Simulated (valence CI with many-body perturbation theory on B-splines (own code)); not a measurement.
**Rn80+: electric-dipole lines**

Calculated by relativistic CI+MBPT: four valence electrons over a frozen Dirac-Fock core [He], a basis of 11 s, 11 p, 9 d, 7 f, 5 g, 2 h, 1 i functions for each j, with the one-electron correlation potential Σ1 (screened to all orders), the two-electron term Σ2, the three-electron term Σ3, Breit, model QED; selected single and double excitations, second order for the rest (own B-spline code, finite nucleus).

No measured spectrum was set against this ion. As an estimate, large intervals hold to a few tenths of a per cent, small ones and those within an open d or f shell to about a per cent.

Lines 51 to 100 of 227 in falling wavelength, among levels below 19430 eV, chosen from the strongest by gf and those to the six lowest levels. Wavelengths and rates use the calculated energies. Electric multipoles are in the length gauge, E1 and E2 with the static RPA response of the core. Weak lines are less certain than strong ones. Lines between different terms over intervals too small for the method are left out, as are lines whose strength nearly cancels. The highest levels of a list are the least certain.

Levels are named by their leading jj configuration (3d3/2^4 stands for four electrons in 3d with j = 3/2), which in mixed levels can hold well under half, so a name can repeat and another be missing. Letters in brackets count levels of one name in rising energy.

```csv
λ vac (nm),Upper,Lower,A (s⁻¹),S (a.u.)
1.257,(2s^2 2p3/2 3d5/2) J=4,(2s 2p1/2 2p3/2 3s) J=3,2.57e+12,2.27e-02
1.256,(2s 2p1/2 2p3/2 3p3/2) J=1 [c],(2s 2p1/2 2p3/2 3s) J=1 [c],2.96e+12,8.67e-03
1.252,(2s^2 2p1/2 3p3/2) J=1,(2s^2 2p1/2 3s) J=0,4.76e+12,1.38e-02
1.248,(2s 2p1/2^2 3p3/2) J=2,(2s 2p1/2^2 3s) J=1,6.55e+12,3.14e-02
1.246,(2s 2p1/2 2p3/2 3p3/2) J=2 [d],(2s 2p1/2 2p3/2 3s) J=1 [b],4.13e+12,1.97e-02
1.243,(2s^2 2p3/2 3p3/2) J=2,(2s^2 2p3/2 3s) J=1,3.73e+12,1.77e-02
1.243,(2s 2p1/2 2p3/2 3p3/2) J=1 [c],(2s 2p1/2 2p3/2 3s) J=0,3.34e+12,9.51e-03
1.238,(2s 2p1/2 2p3/2 3p3/2) J=3 [b],(2s 2p1/2 2p3/2 3s) J=3,2.63e+12,1.73e-02
1.236,(2s 2p1/2 2p3/2 3p3/2) J=2 [a],(2s 2p1/2 2p3/2 3s) J=2 [a],2.84e+12,1.32e-02
1.233,(2s 2p1/2 2p3/2 3p3/2) J=1 [d],(2s 2p1/2 2p3/2 3s) J=1 [b],4.48e+12,1.24e-02
1.230,(2s^2 2p3/2 3p3/2) J=2,(2s^2 2p3/2 3s) J=2,3.70e+12,1.70e-02
1.222,(2s^2 2p3/2 3d5/2) J=3,(2s 2p1/2 2p3/2 3s) J=3,1.39e+12,8.75e-03
1.202,(2s^2 2p3/2 3p3/2) J=0,(2s^2 2p3/2 3s) J=1,8.22e+12,7.05e-03
0.5109,(2s^2 2p3/2^2) J=2,(2s 2p1/2^2 2p3/2) J=1,1.43e+11,4.70e-05
0.4891,(2s^2 2p3/2^2) J=2,(2s 2p1/2^2 2p3/2) J=2,1.59e+11,4.60e-05
0.3841,(2s 2p1/2 2p3/2^2) J=2 [a],(2s^2 2p1/2 2p3/2) J=1,1.37e+13,1.91e-03
0.3807,(2s 2p1/2 2p3/2^2) J=3,(2s^2 2p1/2 2p3/2) J=2,1.32e+13,2.52e-03
0.3755,(2s 2p3/2^3) J=2,(2s^2 2p3/2^2) J=2,4.27e+13,5.58e-03
0.3748,(2p1/2^2 2p3/2^2) J=2,(2s 2p1/2^2 2p3/2) J=1,4.04e+13,5.26e-03
0.3740,(2p1/2 2p3/2^3) J=1,(2s 2p1/2 2p3/2^2) J=1 [a],6.29e+13,4.88e-03
0.3728,(2p1/2^2 2p3/2 3s) J=1,(2s 2p1/2^2 3s) J=0,2.94e+13,2.26e-03
0.3728,(2p1/2 2p3/2^3) J=2,(2s 2p1/2 2p3/2^2) J=2 [b],7.82e+13,1.00e-02
0.3727,(2s 2p1/2 2p3/2 3p3/2) J=2 [c],(2s^2 2p1/2 3p3/2) J=1,5.21e+13,6.66e-03
0.3723,(2s 2p1/2 2p3/2 3p3/2) J=3 [c],(2s^2 2p1/2 3p3/2) J=2,5.18e+13,9.23e-03
0.3722,(2p3/2^4) J=0,(2s 2p3/2^3) J=1,1.73e+14,4.41e-03
0.3715,(2s 2p1/2 2p3/2 3d3/2) J=2 [c],(2s^2 2p1/2 3d3/2) J=2,5.55e+13,7.03e-03
0.3712,(2s 2p1/2 2p3/2 3d3/2) J=2 [d],(2s^2 2p1/2 3d3/2) J=1,5.09e+13,6.42e-03
0.3712,(2s 2p1/2 2p3/2 3d3/2) J=1 [d],(2s^2 2p1/2 3d3/2) J=1,4.92e+13,3.73e-03
0.3711,(2s 2p1/2 2p3/2 3p1/2) J=1 [b],(2s^2 2p1/2 3p1/2) J=1,5.89e+13,4.46e-03
0.3711,(2s 2p1/2 2p3/2 3d3/2) J=3 [c],(2s^2 2p1/2 3d3/2) J=2,4.88e+13,8.61e-03
0.3710,(2s 2p1/2 2p3/2 3s) J=1 [b],(2s^2 2p1/2 3s) J=1,4.57e+13,3.46e-03
0.3709,(2s 2p1/2 2p3/2 3p1/2) J=2 [c],(2s^2 2p1/2 3p1/2) J=1,5.42e+13,6.82e-03
0.3708,(2s 2p1/2 2p3/2 3p1/2) J=1 [c],(2s^2 2p1/2 3p1/2) J=0,5.69e+13,4.30e-03
0.3704,(2s 2p1/2 2p3/2 3d3/2) J=1 [c],(2s^2 2p1/2 3d3/2) J=2,5.29e+13,3.98e-03
0.3702,(2p1/2^2 2p3/2 3p1/2) J=1,(2s 2p1/2^2 3p1/2) J=0,2.82e+13,2.12e-03
0.3700,(2p1/2^2 2p3/2 3p1/2) J=2,(2s 2p1/2^2 3p1/2) J=1,4.17e+13,5.21e-03
0.3699,(2s 2p1/2 2p3/2 3p3/2) J=2 [d],(2s^2 2p1/2 3p3/2) J=2,5.05e+13,6.31e-03
0.3698,(2s 2p1/2 2p3/2 3p3/2) J=1 [c],(2s^2 2p1/2 3p3/2) J=1,3.84e+13,2.87e-03
0.3697,(2s 2p1/2 2p3/2 3s) J=2 [c],(2s^2 2p1/2 3s) J=1,5.26e+13,6.56e-03
0.3695,(2s 2p1/2 2p3/2 3s) J=1 [c],(2s^2 2p1/2 3s) J=0,4.26e+13,3.18e-03
0.3691,(2s 2p1/2 2p3/2^2) J=0,(2s^2 2p1/2 2p3/2) J=1,4.48e+13,1.11e-03
0.3688,(2s 2p1/2 2p3/2 3p3/2) J=1 [d],(2s^2 2p1/2 3p3/2) J=2,3.67e+13,2.73e-03
0.3687,(2p1/2^2 2p3/2 3s) J=2,(2s 2p1/2^2 3s) J=1,4.13e+13,5.11e-03
0.3680,(2s 2p1/2^2 2p3/2) J=1,(2s^2 2p1/2^2) J=0,5.79e+13,4.27e-03
0.3680,(2s 2p1/2 2p3/2^2) J=1 [a],(2s^2 2p1/2 2p3/2) J=2,9.11e+12,6.72e-04
0.3672,(2s 2p1/2 2p3/2^2) J=2 [b],(2s^2 2p1/2 2p3/2) J=2,8.07e+13,9.86e-03
0.3666,(2s 2p1/2 2p3/2^2) J=1 [b],(2s^2 2p1/2 2p3/2) J=2,4.60e+13,3.36e-03
0.3661,(2s 2p1/2 2p3/2^2) J=1 [a],(2s^2 2p1/2 2p3/2) J=1,7.95e+13,5.77e-03
0.3659,(2p1/2^2 2p3/2^2) J=0,(2s 2p1/2^2 2p3/2) J=1,9.04e+13,2.18e-03
0.3653,(2s 2p1/2 2p3/2^2) J=2 [b],(2s^2 2p1/2 2p3/2) J=1,6.39e+12,7.69e-04
```

Run time: the calculation behind this took 3.4 min of wall time on one thread of Arm Neoverse V2. The host was shared with other jobs, which can slow a run.
